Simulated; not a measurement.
Reaction (cleavage of the Al–Si bond): `O=C[SiH2][SiH2][AlH2]` + `NC(O)=S` → `NC(=S)[O][AlH2]` + `O=C[SiH2][SiH3]`

Calculated with an electronic-structure code (gas phase, PBE0-D4/def2-TZVP geometries, no zero-point term in ΔE). CBS: MP2 limit from def2 TZ/QZ plus the TZ coupled-cluster correction, frozen cores. DFT in def2-TZVPP. One conformer a species, not always the lowest.

**Question.** Is it downhill or uphill in electronic energy at CCSD(T)/CBS, and by how much? (Estimate.)

**Answer.** The program gave: Downhill: ΔE = -22.6 kcal/mol.

**Question.** What do these levels give: PBE-D4, ωB97X-V, PBE, MP2/def2-TZVPP, MP2/CBS(def2), CCSD/CBS(def2)? (Best estimate.)

**Answer.** The calculation gave: PBE-D4 -17.0, ωB97X-V -22.1, PBE -16.8, MP2/def2-TZVPP -24.1, MP2/CBS(def2) -24.3, CCSD/CBS(def2) -23.2 kcal/mol.

Largest T1 diagnostic among the species: 0.017.

In def2-TZVPP, CCSD(T) changes the Hartree–Fock value by +4.0 kcal/mol (the triples alone add +0.6 kcal/mol) and MP2 changes it by +2.4 kcal/mol. From PBE to PBE0 (25 % exact exchange), in def2-TZVPP and without D4, ΔE moves by −1.1 kcal/mol.

Wall times of runs on species here (7 to 12 atoms): PBE-D4/def2-TZVPP single point (4 runs), 1.8 to 3.4 s each on 2 to 4 threads; PBE0-D4/def2-TZVP vibrational analysis (2 runs), 78 s to 2.3 min each on 2 threads. They ran on Arm Neoverse V1 or Arm Neoverse V2. The hosts were shared with other jobs. The program was a development build.
